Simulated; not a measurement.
Species: Ti3+. Configuration: [Ar] 3d1.

All-electron calculation, non-relativistic Kohn-Sham, r2SCAN, spin-unpolarised, spherical densities, point nucleus; meta-GGA in the generalised Kohn-Sham scheme. Program: a radial shooting solver on a logarithmic mesh with Libxc functionals.

Energy parts (Ry):
| part | energy |
|---|---|
| total | -1695.02258 |
| kinetic | 1693.61482 |
| electron-nucleus | -3968.20219 |
| Hartree | 661.63821 |
| exchange-correlation | -82.07343 |

Orbitals (lengths in bohr, moments of r in powers of bohr; r(max) is where P^2 peaks):
| orbital | occ. | eigenvalue (Ry) | r(max) |
|---|---|---|---|
| 1s | 2 | -359.4059 | 0.04614 |
| 2s | 2 | -42.05687 | 0.2709 |
| 2p | 6 | -35.44726 | 0.2206 |
| 3s | 2 | -7.07670 | 0.8704 |
| 3p | 6 | -5.28079 | 0.8965 |
| 3d | 1 | -2.51774 | 0.9255 |
| 4s | 0 | -1.81460 | 2.446 |
| 4p | 0 | -1.42480 | 2.783 |

The highest occupied level is 3d at -34.256 eV. For comparison, the ionisation energy in NIST's Atomic Spectra Database is 43.267 eV (measured). In exact Kohn-Sham theory the highest level is minus the ionisation energy, but local and semilocal functionals leave it too shallow, through self-interaction and a potential that decays too fast; potentials with the right tail come closer. The density falls to 0.001 e/bohr^3 at r = 2.76 bohr.

Beside tabulated values, note that spin-unpolarised runs miss the spin-polarisation part of the exchange energy of open shells.

Cost: the run behind this needed 0.06 s (wall time) on one thread of Arm Neoverse V2. The host was shared with other jobs, which can slow a run.
